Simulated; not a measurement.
A set of 12 reactions (hydrogenolysis), with CCSD(T)/CBS values in kJ/mol:

| reaction | ΔE |
| --- | --- |
| `OCC1CC1` + H₂ → `CC1CC1` + H₂O | -104.0 |
| `C[SiH](Cl)[NH][AlH2]` + H₂ → `C[SiH2][NH][AlH2]` + HCl | 98.5 |
| `N#[C][Ge]([F])([F])[Cl]` + H₂ → `N#[C][GeH]([F])[F]` + HCl | 39.7 |
| `[CH3][AlH][SiH2][SbH2]` + H₂ → `[SiH3][SbH2]` + `[CH3][AlH2]` | 14.7 |
| `O[SiH](F)NBS` + H₂ → `O[SiH2]F` + `NBS` | 51.9 |
| `NB(O)F` + H₂ → `NBF` + H₂O | 86.2 |
| `OC[SiH](F)S` + H₂ → `C[SiH](F)S` + H₂O | -139.8 |
| `C[O][Ge]([F])([Cl])[SeH]` + H₂ → `C[O][GeH]([Cl])[SeH]` + H–F | 41.0 |
| `CC([SiH3])BF` + H₂ → `FBC[SiH3]` + CH₄ | -81.9 |
| `C[O][SnH2][SeH]` + H₂ → `[SeH][SnH3]` + CH₃OH | 10.1 |
| `C[SiH]([SiH3])[AsH2]` + H₂ → `C[SiH2][AsH2]` + SiH₄ | -13.4 |
| `FB(S)[SiH2][SiH3]` + H₂ → `FB[SiH2][SiH3]` + H₂S | 68.7 |

Gas-phase electronic energies from the program, PBE0-D4/def2-TZVP geometries. CCSD(T)/CBS adds triple-zeta CCSD(T) − MP2 to the extrapolated MP2 energy (def2 sets, frozen cores). This one scheme is used for every species. Functionals use def2-TZVPP. B3LYP here is the variant with VWN-RPA as its local correlation; programs differ in this. Elements past krypton have def2 core potentials. For As, Ge, Sb, Se, Sn outer-core shells are correlated without core-valence functions, which leaves a few kJ/mol of doubt a bond. Scalar relativity is left out up to krypton. Each species was taken in one conformer, which may not be the lowest.

Problem. Give the mean, mean absolute and largest difference (level minus CCSD(T)/CBS, kJ/mol) for: PBE-D4, r2SCAN-D4, B3LYP-D4, PBE, r2SCAN, B3LYP, HF/def2-TZVPP, MP2/def2-TZVPP, SCS-MP2/def2-TZVPP, CCSD/def2-TZVPP, CCSD(T)/def2-TZVPP, HF/def2-QZVPP, HF/CBS(def2), CCSD/CBS(def2). (An estimate is asked.)

Solution. The program gave:
| level | mean | mean absolute | largest |
| --- | --- | --- | --- |
| PBE-D4 | 5.5 | 7.1 | 18.3 |
| r2SCAN-D4 | 6.0 | 6.8 | 12.5 |
| B3LYP-D4 | 0.9 | 4.1 | 10.6 |
| PBE | -0.2 | 6.3 | -13.1 |
| r2SCAN | 4.5 | 5.9 | 12.2 |
| B3LYP | -8.3 | 10.2 | -24.9 |
| HF/def2-TZVPP | -19.7 | 20.6 | -62.9 |
| MP2/def2-TZVPP | 2.8 | 3.4 | 7.9 |
| SCS-MP2/def2-TZVPP | -1.8 | 4.5 | -15.3 |
| CCSD/def2-TZVPP | -6.1 | 6.4 | -16.1 |
| CCSD(T)/def2-TZVPP | -1.2 | 3.3 | -8.1 |
| HF/def2-QZVPP | -19.8 | 21.0 | -63.6 |
| HF/CBS(def2) | -19.9 | 21.0 | -63.7 |
| CCSD/CBS(def2) | -4.9 | 4.9 | -11.0 |

The largest T1 diagnostic in the set is 0.015, for `FB(S)[SiH2][SiH3]` (customary mark 0.02).

CCSD(T)/CBS is a level of theory with its own doubt, and the functionals carry their triple-zeta basis error, so these figures describe this set and don't rank the functionals.

Wall times of runs on species here (2 to 13 atoms): PBE-D4/def2-TZVPP single point (34 runs), 0.1 to 5.5 s each on 2 to 4 threads, plus one NVIDIA H100 GPU for one of the runs; B3LYP-D4/def2-TZVPP single point (34 runs), 0.1 to 14 s each on 2 to 4 threads, plus one NVIDIA H100 GPU for one of the runs; PBE0-D4/def2-TZVP relaxation (34 runs), 0.15 s to 2 min each on 2 to 4 threads, plus one NVIDIA H100 GPU for 2 of the runs; PBE0-D4/def2-TZVP vibrational analysis (26 runs), 0.15 s to 7.6 min each on 2 to 4 threads. They ran on various AMD EPYC, Arm Neoverse and Intel Xeon processors (where recorded). Some hosts and some GPUs were shared with other jobs. The program was a development build.
